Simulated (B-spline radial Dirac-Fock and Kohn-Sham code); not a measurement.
**The M5-N67N67 Auger spectrum of Fr⁶⁺**

System: the Fr⁶⁺ ion, configuration 1s2 2s2 2p6 3s2 3p6 3d10 4s2 4p6 4d10 4f14 5s2 5p6 5d10 6s2 6p1.

The computed values come from a B-spline atomic structure program: Dirac-Fock (average of configuration) total-energy differences with a finite nucleus, the Breit interaction including its frequency dependence, and self-energy and vacuum-polarisation corrections. The two-hole levels come from diagonalising the Coulomb interaction among the jj configurations; intensities are independent-particle Coulomb rates. Kinetic energies are from the vacuum level. Correlation energy is missing from these numbers. Open outer shells are spectators and are not coupled to the holes.

```csv
kinetic energy (eV),J,leading jj holes (weight),leading LS term (weight),intensity (%)
2348.4,0,N6N6 (0.88),¹S0 (0.77),0.3
2359.4,2,N6N6 (0.86),¹D2 (0.49),1.1
2363.2,1,N6N7 (1.00),³P1 (1.00),0.3
2364.1,4,N6N6 (0.98),³H4 (0.62),0.6
2364.5,6,N6N7 (0.96),¹I6 (0.97),44.0
2366.2,2,N6N7 (0.78),³P2 (0.56),1.2
2366.2,0,N7N7 (0.88),³P0 (0.77),0.4
2370.5,3,N6N7 (1.00),³F3 (1.00),2.7
2370.9,4,N6N7 (0.98),³F4 (0.35),6.6
2372.4,5,N6N7 (1.00),³H5 (1.00),9.2
2373.5,2,N7N7 (0.90),¹D2 (0.49),3.7
2377.9,4,N7N7 (1.00),³F4 (0.60),9.2
2379.3,6,N7N7 (0.96),³H6 (0.97),20.6
```

The strongest line, by its leading LS label ¹I6, lies at 2364.5 eV. The mean weight of the leading component is 0.94 in jj and 0.74 in LS coupling, so jj labels describe these levels better.

Run: 58 s of CPU time on 1 thread of Neoverse-V1 (shared host), peak memory 0.60 GiB.
